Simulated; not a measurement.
A set of 12 reactions (ligand exchange), with CCSD(T)/CBS values in kJ/mol:

```tsv
reaction	ΔE
`C[O][Ga]([OH])[SH]` + CH₃OH → `C[O][Ga]([OH])[O]C` + H₂S	40.7
`[F][Ga]([Cl])[Cl]` + HI → `[Cl][Ga]([Cl])[I]` + H–F	-59.2
`O/C=N/[SiH2]Cl` + `N=C=O` → `O=C=N[SiH2]Cl` + `N=CO`	-29.7
`O=C=[N][InH2]` + `C[S][AlH][OH]` → `C[S][AlH][O][InH2]` + `N=C=O`	24.4
`B[SiH2][CH]1[NH][AlH]1` + `O[SiH2]F` → `B[SiH2]O[SiH2]F` + `[CH2]1[NH][AlH]1`	-97.3
`CCBSC` + H₂S → `CSBS` + `CC`	-76.1
`[OH][AlH][SbH][Cl]` + NH₃ → `[NH2][AlH][OH]` + `[Cl][SbH2]`	-28.5
`N[Si@H](F)S[Si@@H](N)Cl` + CH₃SH → `CS[SiH](N)Cl` + `N[SiH](F)S`	0.8
`NC[SiH](N)O` + H–F → `NC[SiH](N)F` + H₂O	-48.1
`O[SiH](F)[SiH2][SiH3]` + H₂S → `O[SiH](S)[SiH2][SiH3]` + H–F	78.1
`CS[Si](F)(F)F` + CH₃OH → `CO[Si](F)(F)F` + CH₃SH	-58.7
`[CH3][Al]([NH2])[Cl]` + CH₃OH → `C[O][Al]([NH2])[Cl]` + CH₄	-131.3
```

Computed with an electronic-structure code on PBE0-D4/def2-TZVP structures; ΔE is electronic, products minus reactants. CCSD(T)/CBS adds triple-zeta CCSD(T) − MP2 to the extrapolated MP2 energy (def2 sets, frozen cores). This one scheme is used for every species. DFT in def2-TZVPP. B3LYP here is the variant with VWN-RPA as its local correlation; programs differ in this. def2 core potentials past Kr. For Ga, I, In, Sb outer-core shells are correlated without core-valence functions, which leaves a few kJ/mol of doubt a bond. Scalar relativity is left out up to krypton. Each species was taken in one conformer, which may not be the lowest.

**Question.** Give the mean, mean absolute and largest difference (level minus CCSD(T)/CBS, kJ/mol) for: B3LYP-D4, ωB97X-V, ωB97M-V, B2PLYP, r2SCAN, PBE0, B3LYP, HF/def2-TZVPP, MP2/def2-TZVPP, SCS-MP2/def2-TZVPP, CCSD/def2-TZVPP, MP2/def2-QZVPP, HF/CBS(def2), MP2/CBS(def2). (Estimate.)

**Answer.** Computed: 
```json
{"level": "B3LYP-D4", "mean": "0.0", "mean absolute": "3.3", "largest": "8.6"}
{"level": "ωB97X-V", "mean": "1.1", "mean absolute": "3.4", "largest": "15.8"}
{"level": "ωB97M-V", "mean": "1.6", "mean absolute": "3.0", "largest": "11.4"}
{"level": "B2PLYP", "mean": "-0.9", "mean absolute": "5.2", "largest": "13.9"}
{"level": "r2SCAN", "mean": "1.2", "mean absolute": "4.4", "largest": "13.0"}
{"level": "PBE0", "mean": "3.0", "mean absolute": "4.8", "largest": "8.6"}
{"level": "B3LYP", "mean": "-0.3", "mean absolute": "6.2", "largest": "17.8"}
{"level": "HF/def2-TZVPP", "mean": "-4.2", "mean absolute": "13.9", "largest": "-29.1"}
{"level": "MP2/def2-TZVPP", "mean": "-0.9", "mean absolute": "2.5", "largest": "-5.0"}
{"level": "SCS-MP2/def2-TZVPP", "mean": "-1.8", "mean absolute": "5.1", "largest": "10.1"}
{"level": "CCSD/def2-TZVPP", "mean": "-0.7", "mean absolute": "5.1", "largest": "12.4"}
{"level": "MP2/def2-QZVPP", "mean": "-1.0", "mean absolute": "2.1", "largest": "-4.5"}
{"level": "HF/CBS(def2)", "mean": "-4.5", "mean absolute": "15.2", "largest": "31.5"}
{"level": "MP2/CBS(def2)", "mean": "-0.9", "mean absolute": "3.1", "largest": "-10.1"}
```

The largest T1 diagnostic in the set is 0.018, for `N=C=O` (customary mark 0.02).

CCSD(T)/CBS is a level of theory with its own doubt, and the functionals carry their triple-zeta basis error, so these figures describe this set and don't rank the functionals.

Wall times of runs on species here (2 to 14 atoms): PBE0-D4/def2-TZVPP single point (40 runs), 0.15 to 12 s each on 2 to 4 threads, plus one NVIDIA H100 GPU for 2 of the runs; B97M-V/def2-TZVPP single point (32 runs), 0.45 to 15 s each on 2 to 4 threads; wB97M-V/def2-TZVPP single point (40 runs), 0.55 to 21 s each on 2 to 4 threads, plus one NVIDIA H100 GPU for 2 of the runs; CCSD(T)/def2-QZVPP single point (15 runs), 0.75 s to 9.2 min each on 2 to 4 threads, plus one NVIDIA H100 GPU for 3 of the runs; MP2/def2-QZVPP single point (25 runs), 3.8 to 38 s each on 2 to 4 threads, plus one NVIDIA H100 GPU for 3 of the runs; PBE0-D4/def2-TZVP vibrational analysis (32 runs), 0.8 s to 3.9 min each on 2 to 4 threads. They ran on various AMD EPYC, Arm Neoverse and Intel Xeon processors (where recorded). Some hosts and some GPUs were shared, and the program was a development build.
